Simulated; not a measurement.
Reactions of zirconium tetrachloride.

Calculated with an electronic-structure code (gas phase, PBE0-D4/def2-TZVP geometries, no zero-point term in ΔE). CCSD(T)/CBS is the MP2 limit (def2-TZVPP, def2-QZVPP) plus CCSD(T) − MP2 in def2-TZVPP, frozen cores. def2 core potentials past Kr. For Br, Hf, Se, Sn, Zr outer-core shells are correlated without core-valence functions, which leaves a few kJ/mol of doubt a bond. Scalar relativity is left out up to krypton. One conformer a species, not always the lowest.

Task: Order these by ΔE at CCSD(T)/CBS, lowest first. (Estimate.)
A. `[Cl][Zr]([Cl])([Cl])[Cl]` + `OC=[Se]` → `[OH][Zr]([Cl])([Cl])[Cl]` + `ClC=[Se]`
B. `[Cl][Zr]([Cl])([Cl])[Cl]` + `[F][Sn]([F])([Br])[Br]` → `[Cl][Zr]([Cl])([Cl])[Br]` + `[F][Sn]([F])([Cl])[Br]`
C. `[Cl][Zr]([Cl])([Cl])[Cl]` + `C[NH][Hf]([F])([F])[F]` → `C[NH][Zr]([Cl])([Cl])[Cl]` + `[F][Hf]([F])([F])[Cl]`
D. `[Cl][Zr]([Cl])([Cl])[Cl]` + `C=C(F)NC` → `C[NH][Zr]([Cl])([Cl])[Cl]` + `C=C(F)Cl`

Result: C (-0.17 eV), B (+0.15 eV), A (+0.34 eV), D (+1.20 eV).

Largest T1 diagnostic: 0.017, for `OC=[Se]`.

Wall-clock times of runs on species here: PBE0-D4/def2-TZVP vibrational analysis (12 runs), 37 s to 2.6 min each. They ran on 2 to 4 threads of various Arm Neoverse and Intel Xeon processors (where recorded), plus one NVIDIA H100 GPU for one of the runs. Some shared hosts and GPUs; development build.
